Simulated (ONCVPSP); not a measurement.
**Reading a pseudo-wave (lawrencium)**

Columns: radius, all-electron u(r) and pseudo u(r) of the 6p shell (level -36.69 eV) of lawrencium in the configuration [Xe] 4f14 5d10 5f14 6s2 6p6 6d1 7s1; PBEsol, scalar-relativistic, ONCV scheme, ONCVPSP 4.0.1.

| r (bohr) | all-electron | pseudo |
| --- | --- | --- |
| 0.148 | 0.0243 | 0.0203 |
| 0.295 | 0.1580 | 0.0793 |
| 0.443 | -0.4472 | 0.1776 |
| 0.590 | -0.3874 | 0.3137 |
| 0.738 | 0.0550 | 0.4778 |
| 0.885 | 0.4891 | 0.6434 |
| 1.033 | 0.7818 | 0.7884 |
| 1.180 | 0.9262 | 0.8928 |
| 1.328 | 0.9618 | 0.9407 |
| 1.475 | 0.9275 | 0.9228 |
| 1.623 | 0.8537 | 0.8536 |
| 1.770 | 0.7623 | 0.7623 |
| 1.918 | 0.6653 | 0.6653 |
| 2.065 | 0.5720 | 0.5720 |
| 2.213 | 0.4854 | 0.4854 |
| 2.360 | 0.4086 | 0.4086 |
| 2.508 | 0.3410 | 0.3410 |
| 2.655 | 0.2834 | 0.2834 |
| 2.802 | 0.2343 | 0.2343 |
| 2.950 | 0.1928 | 0.1928 |
| 3.098 | 0.1581 | 0.1581 |
| 3.245 | 0.1294 | 0.1294 |
| 3.393 | 0.1056 | 0.1056 |
| 3.540 | 0.0860 | 0.0860 |
| 3.688 | 0.0699 | 0.0699 |
| 3.835 | 0.0567 | 0.0567 |

Task: How many radial nodes do the two functions have?

Result: The all-electron 6p function has n − l − 1 = 4 (the table is too coarse to show those close to the nucleus); the pseudo-wave has 0, since the states of the same l below it are removed with the core.

Task: At about which radius was the pseudo-wave matched?

Result: 1.70 bohr, where the columns begin to agree (steps of 0.15 bohr).

Task: Is the pseudo-wave norm-conserving?

Result: Yes: the ONCV scheme keeps the norm inside the radius equal to the all-electron one, which fixes the energy derivative of the logarithmic derivative at the level.

Time and hardware: the ONCVPSP run behind this needed 5.9 s of wall time on one thread (processor not recorded).
